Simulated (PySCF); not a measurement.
Ground-state electric properties of a mixed set of molecules.

All values: PBE0/pcSseg-1 (PySCF) at GFN2-xTB geometries, gas phase, one conformer each.

(1) Rank by the lowest Hirshfeld charge on any atom, lowest value first.
A. `COC[Si@H]1COC1=O`
B. `N[Si@@H](O[SiH2]C=C)O`
C. `CC#C/C=N\[SiH2]C#N`
D. `C#C[C@@H]1CC[C@@H](F)[C@@H]1F`
E. `C(=O)(CO[SiH3])C(=O)C`

(2) Rank by the highest Hirshfeld charge on any atom, lowest value first.
A. `O=C(O)CO[SiH2]C=C`
B. `C#CC[C@@H](C)C=C(F)F`
C. `C=C[SiH2]O[Si@H](N)O`
D. `C=CCC1=CC(F)(F)C1`
E. `CC(=O)C(=O)CO[SiH3]`
F. `CC#C/C=N\[SiH2]C#N`

(3) Rank by the highest IAO charge on any atom, lowest value first.
A. `C=CCC1=CC(F)(F)C1`
B. `C#CC[C@@H](C)C=C(F)F`
C. `C=C[SiH2]O[Si@H](N)O`
D. `C#C[C@@H]1CC[C@@H](F)[C@@H]1F`
E. `[Si@@H]1(COC)C(OC1)=O`
F. `CC(=O)C(=O)CO[SiH3]`

Answers

(1) B (-0.314 e), A (-0.262 e), C (-0.238 e), E (-0.220 e), D (-0.118 e).

(2) B (+0.165 e), D (+0.177 e), A (+0.362 e), E (+0.389 e), F (+0.410 e), C (+0.486 e).

(3) D (+0.202 e), B (+0.539 e), A (+0.571 e), E (+0.743 e), F (+0.879 e), C (+1.403 e).

All values together:

```csv
SMILES,formula,μ (D),HOMO (eV),LUMO (eV),lowest IAO charge (e),highest IAO charge (e),lowest Hirshfeld charge (e),highest Hirshfeld charge (e)
C=CCC1=CC(F)(F)C1,C7H8F2,3.08,-7.80,-0.62,-0.317 (C),+0.571 (C),-0.119 (F),+0.177 (C)
CC(=O)C(=O)CO[SiH3],C4H8O3Si,0.77,-7.24,-2.52,-0.626 (O),+0.879 (Si),-0.220 (O),+0.389 (Si)
COC[Si@H]1COC1=O,C4H8O3Si,3.76,-7.28,-0.63,-0.412 (O),+0.743 (Si),-0.262 (O),+0.364 (Si)
C#CC[C@@H](C)C=C(F)F,C7H8F2,1.47,-7.39,0.66,-0.419 (C),+0.539 (C),-0.120 (C),+0.165 (C)
C=C[SiH2]OCC(=O)O,C4H8O3Si,2.95,-7.57,-0.27,-0.622 (O),+0.994 (Si),-0.220 (O),+0.362 (Si)
C#C[C@@H]1CC[C@@H](F)[C@@H]1F,C7H8F2,1.59,-7.88,0.95,-0.327 (F),+0.202 (H),-0.118 (C/F),+0.092 (H)
C=C[SiH2]O[Si@H](N)O,C2H9NO2Si2,2.25,-7.76,-0.24,-0.888 (O),+1.403 (Si),-0.314 (N),+0.486 (Si)
CC#C/C=N\[SiH2]C#N,C5H6N2Si,1.78,-7.72,-1.91,-0.543 (N),+0.894 (Si),-0.238 (N),+0.410 (Si)
```

Conformers: `[CH2:1]=[CH:2][CH2:3][C:4]1=[CH:5][C:6]([F:7])([F:8])[CH2:9]1` with C1–C2–C3–C4 119°, C2–C3–C4–C5 106°; `[CH3:1][C:2](=[O:3])[C:4](=[O:5])[CH2:6][O:7][SiH3:8]` with C1–C2–C4–O5 0°, C2–C4–C6–O7 180°, C4–C6–O7–Si8 180°; `[CH3:1][O:2][CH2:3][Si@H:4]1[CH2:5][O:6][C:7]1=[O:8]` with C1–O2–C3–Si4 71°, O2–C3–Si4–C5 -176°; `[CH:1]#[C:2][CH2:3][C@@H:4]([CH3:5])[CH:6]=[C:7]([F:8])[F:9]` with C2–C3–C4–C5 -60°, C3–C4–C6–C7 116°; `[CH2:1]=[CH:2][SiH2:3][O:4][CH2:5][C:6](=[O:7])[OH:8]` with C1–C2–Si3–O4 -168°, C2–Si3–O4–C5 -65°, Si3–O4–C5–C6 -6°, O4–C5–C6–O7 2°, C5–C6–O8–H 180°; `[CH:1]#[C:2][C@@H:3]1[CH2:4][CH2:5][C@@H:6]([F:7])[C@@H:8]1[F:9]` with C2–C3–C4–C5 -165°, C3–C4–C5–C6 34°, C4–C5–C6–F7 -132°, C5–C6–C8–F9 105°; `[CH2:1]=[CH:2][SiH2:3][O:4][Si@H:5]([NH2:6])[OH:7]` with C1–C2–Si3–O4 -5°, C2–Si3–O4–Si5 -8°, Si3–O4–Si5–N6 54°, O4–Si5–N6–H 46° and -179°, O4–Si5–O7–H 63°; `[CH3:1][C:2]#[C:3]/[CH:4]=[N:5]\[SiH2:6][C:7]#[N:8]` with C4–N5–Si6–C7 4°.

Cost: 8 timed runs behind this (PBE0/pcSseg-1 NMR shielding; inputs of 14 to 17 atoms) took 18 to 75 s of wall time each (median 47 s), on one thread of various Arm Neoverse and Intel Xeon processors. The hosts were shared with other jobs.
